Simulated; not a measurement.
`[CH3][Hf]([F])([F])[F]` + H₂O → `[OH][Hf]([F])([F])[F]` + CH₄ at 298.15 K and 1 bar (formal hydrolysis of the Hf–C bond).

Program: an electronic-structure code. Geometries: PBE0-D4/def2-TZVP. ΔE: electronic, gas phase. CCSD(T)/CBS adds triple-zeta CCSD(T) − MP2 to the extrapolated MP2 energy (def2 sets, frozen cores). This one scheme is used for every species. def2 core potentials past Kr. For Hf outer-core shells are correlated without core-valence functions, which leaves a few kJ/mol of doubt a bond. Each species was taken in one conformer, which may not be the lowest.

```
                 species  CCSD(T)/CBS energy (Eh)  H − E (kJ/mol)  S (J/(mol·K))
`[CH3][Hf]([F])([F])[F]`               -387.39130           128.7          366.9
                     H₂O                -76.37941            66.4          188.7
 `[OH][Hf]([F])([F])[F]`               -423.37435            69.8          355.7
                     CH₄                -40.46206           127.4          186.2
```

H − E and S are ideal-gas, rigid-rotor, harmonic terms from PBE0-D4/def2-TZVP, for one conformer and one mirror image of each species. 1 Eh = 2625.50 kJ/mol, R = 8.31446 J/(mol·K).

By hand: ΔE, ΔH, ΔS and ΔG.

ΔE = (-423.37435) + (-40.46206) − (-387.39130) − (-76.37941) = -0.06570 Eh = -172.5 kJ/mol. Δ(H − E) = 69.8 + 127.4 − 128.7 − 66.4 = 2.1, so ΔH = -170.4 kJ/mol. ΔS = 355.7 + 186.2 − 366.9 − 188.7 = -13.7 J/(mol·K). ΔG = -170.4 − 298.15 × (-13.7)/1000 = -166.3 kJ/mol.

By hand: the equilibrium constant, and the temperature at which ΔG would vanish if ΔH and ΔS stayed fixed.

log₁₀ K = −ΔG/(RT ln 10) = 29.1. ΔG = 0 at ΔH/ΔS = 12438 K, far beyond where these terms or the molecules hold.

The number of gas molecules stays the same, so ΔS is small and ΔH decides. A doubt of 5 kJ/mol in ΔE shifts log₁₀ K by 0.9 here. Other conformers and mirror images would add mixing entropy, several J/(mol·K) or more a flexible species. These are equilibria of isolated gas molecules and say nothing of rates. Largest T1 diagnostic: 0.016 (customary marks: 0.02 for closed shells, 0.045 for open ones).

Wall-clock times of runs on species here (3 to 8 atoms): PBE0-D4/def2-TZVP relaxation (4 runs), 0.8 to 16 s each; PBE0-D4/def2-TZVP vibrational analysis (4 runs), 0.8 to 71 s each. They ran on 2 to 4 threads of Arm Neoverse V2 or Intel Xeon at 2.6 GHz (where recorded). Some hosts were shared, and the program was a development build.
